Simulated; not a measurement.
The gold ion Au3+, configuration [Kr] 4d10 4f14 5p6 5d8 6d2 (not the ground configuration).

Calculated with a radial shooting solver on a logarithmic mesh with Libxc functionals: Dirac Kohn-Sham, LDA (Slater exchange, Perdew-Wang correlation), spin-unpolarised, spherical densities, point nucleus; open shells fill j = l - 1/2 first.

Energy parts (hartree):
total: -19024.9647
kinetic: 21856.9992
electron-nucleus: -47773.0376
Hartree: 7243.3396
exchange-correlation: -352.2660

Orbitals (lengths in bohr, moments of r in powers of bohr; r(90%) holds 90 % of the orbital's charge):
\begin{tabular}{lrrrrrr}
orbital & occ. & eigenvalue (hartree) & <r> & <1/r> & <r^2> & r(90%) \\ \hline
1s1/2 & 2 & -2964.070 & 0.01687 & 95.76 & 0.0003935 & 0.0308 \\
2s1/2 & 2 & -524.4971 & 0.07048 & 23.53 & 0.005942 & 0.110 \\
2p1/2 & 2 & -503.1546 & 0.05800 & 23.48 & 0.004204 & 0.0967 \\
2p3/2 & 4 & -435.7520 & 0.06655 & 19.13 & 0.005392 & 0.108 \\
3s1/2 & 2 & -125.5094 & 0.1834 & 8.632 & 0.03861 & 0.270 \\
3p1/2 & 2 & -115.9031 & 0.1736 & 8.546 & 0.03520 & 0.262 \\
3p3/2 & 4 & -101.0319 & 0.1894 & 7.412 & 0.04162 & 0.283 \\
3d3/2 & 4 & -85.04782 & 0.1649 & 7.313 & 0.03191 & 0.257 \\
3d5/2 & 6 & -81.84945 & 0.1696 & 7.054 & 0.03366 & 0.263 \\
4s1/2 & 2 & -28.99526 & 0.4070 & 3.656 & 0.1872 & 0.584 \\
4p1/2 & 2 & -24.90027 & 0.4094 & 3.547 & 0.1909 & 0.595 \\
4p3/2 & 4 & -21.32269 & 0.4435 & 3.151 & 0.2237 & 0.644 \\
4d3/2 & 4 & -14.61288 & 0.4516 & 2.951 & 0.2358 & 0.674 \\
4d5/2 & 6 & -13.94584 & 0.4627 & 2.859 & 0.2474 & 0.690 \\
4f5/2 & 6 & -5.32195 & 0.4912 & 2.493 & 0.2911 & 0.787 \\
4f7/2 & 8 & -5.18037 & 0.4979 & 2.458 & 0.2990 & 0.797 \\
5p1/2 & 2 & -4.72710 & 0.9732 & 1.396 & 1.066 & 1.40 \\
5p3/2 & 4 & -4.06234 & 1.059 & 1.257 & 1.261 & 1.52 \\
5d3/2 & 4 & -2.13380 & 1.300 & 1.005 & 1.932 & 1.93 \\
5d5/2 & 4 & -2.04966 & 1.335 & 0.9752 & 2.037 & 1.98 \\
6d3/2 & 2 & -0.67416 & 3.444 & 0.3698 & 13.25 & 4.92 \\
6d5/2 & 0 & -0.66185 & 3.505 & 0.3635 & 13.72 & 5.00 \\
\end{tabular}

The highest occupied level is 6d3/2 at -18.345 eV. The density falls to 0.001 e/bohr^3 at r = 4.80 bohr. Summed over all electrons, <r^2> = 58.46 bohr^2, which gives a Langevin (diamagnetic) susceptibility term of -46.3 x 10^-6 cm^3/mol.

Timing: the run behind this took 0.19 s of wall time on one thread (processor not recorded).
